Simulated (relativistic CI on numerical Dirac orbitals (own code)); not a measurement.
## Calculated levels, Lr LXXX

Calculated at this level of theory: Dirac-Coulomb-Breit CI, orbitals from a KLI potential per configuration, QED by a radiative potential, unscaled Slater integrals (own radial code, finite nucleus).

Configurations in the expansion (outside the closed core [Ne]): 3s²3p⁶3d⁶, 3s²3p⁵3d⁷, 3s²3p⁴3d⁸, 3s3p⁶3d⁷, 3p⁶3d⁸, 3s3p⁵3d⁸, 3s²3p⁶3d⁵4s, 3s²3p⁶3d⁵4p, 3s²3p⁴3d⁷4s, 3s²3p⁶3d⁵4d, 3s²3p⁵3d⁶4s, 3s²3p⁶3d⁵4f, 3s²3p⁶3d⁴4s², 3s²3p⁶3d⁵5s, 3s3p⁶3d⁶4s, 3s²3p⁵3d⁵4s². Levels of other configurations are missing.

The lowest level is 3s²3p⁶3d⁶ ³F4, with 43 % of that term; Hund's rules for 3s²3p⁶3d⁶ give ⁵D with J = 4, of which the calculation keeps J, while another term leads.

```csv
No.,Configuration,Term,J,E (eV),%,Next component (%),Landé g
1,3s²3p⁶3d⁶,³F,4,0.000,43,22 ⁵D,1.190
2,3s²3p⁶3d⁶,³P,2,13.879,35,23 ³D,1.201
3,3s²3p⁶3d⁶,³P,0,46.653,60,32 ¹S,
4,3s²3p⁶3d⁶,⁵D,4,323.692,47,23 ³H,1.172
5,3s²3p⁶3d⁶,⁵D,3,324.492,51,31 ³F,1.278
6,3s²3p⁶3d⁶,³H,6,332.877,62,38 ¹I,1.079
7,3s²3p⁶3d⁶,⁵D,1,332.949,38,32 ³P,1.179
8,3s²3p⁶3d⁶,³G,5,334.262,63,37 ³H,1.114
9,3s²3p⁶3d⁶,³F,2,347.669,46,28 ³P,1.000
10,3s²3p⁶3d⁶,³D,3,349.700,35,23 ¹F,1.059
11,3s²3p⁶3d⁶,³P,0,362.657,51,43 ¹S,
12,3s²3p⁶3d⁶,¹G,4,371.922,51,25 ³F,1.038
13,3s²3p⁶3d⁶,³F,3,375.274,59,35 ¹F,1.042
14,3s²3p⁶3d⁶,³P,1,375.745,76,19 ³D,1.284
15,3s²3p⁶3d⁶,¹D,2,376.383,32,25 ³P,1.102
16,3s²3p⁶3d⁶,⁵D,2,655.877,66,19 ³P,1.392
17,3s²3p⁶3d⁶,⁵D,0,659.719,68,29 ¹S,
18,3s²3p⁶3d⁶,³H,4,661.943,42,32 ³F,1.095
19,3s²3p⁶3d⁶,⁵D,3,667.269,39,18 ³G,1.190
20,3s²3p⁶3d⁶,³H,5,667.634,63,37 ³G,1.070
21,3s²3p⁶3d⁶,¹I,6,670.491,62,38 ³H,1.038
22,3s²3p⁶3d⁶,³F,3,680.658,42,34 ³G,0.979
23,3s²3p⁶3d⁶,³D,1,682.748,51,37 ³P,0.963
24,3s²3p⁶3d⁶,¹G,4,683.654,47,41 ³G,1.019
25,3s²3p⁶3d⁶,³F,2,687.748,35,30 ³P,1.036
26,3s²3p⁶3d⁶,³F,2,707.340,62,23 ³P,0.895
27,3s²3p⁶3d⁶,³F,4,714.756,63,33 ¹G,1.142
28,3s²3p⁶3d⁶,¹D,2,740.738,69,14 ³P,1.032
29,3s²3p⁶3d⁶,¹S,0,770.646,75,24 ³P,
30,3s²3p⁵3d⁷,⁵G°,6,830.217,54,39 ³H°,1.223
```

Energies count from the lowest computed level; ° marks odd parity.

The mean weight of the leading LS term, summed over parents, in these 30 levels is 53 %, and that of the leading jj configuration (from the same eigenvectors) 100 %, so jj coupling describes them better and the LS labels are nominal.

At this charge energies of transitions that change n are usually good to better than 1 %, and those within a shell (Δn = 0) to a few per cent.

LS names give the leading component of a level, which can be under half, so a name can repeat, a term be missing and a line seem to break the LS rules.

Run time: the run behind this needed 1.7 s (wall time) on one thread (processor not recorded).
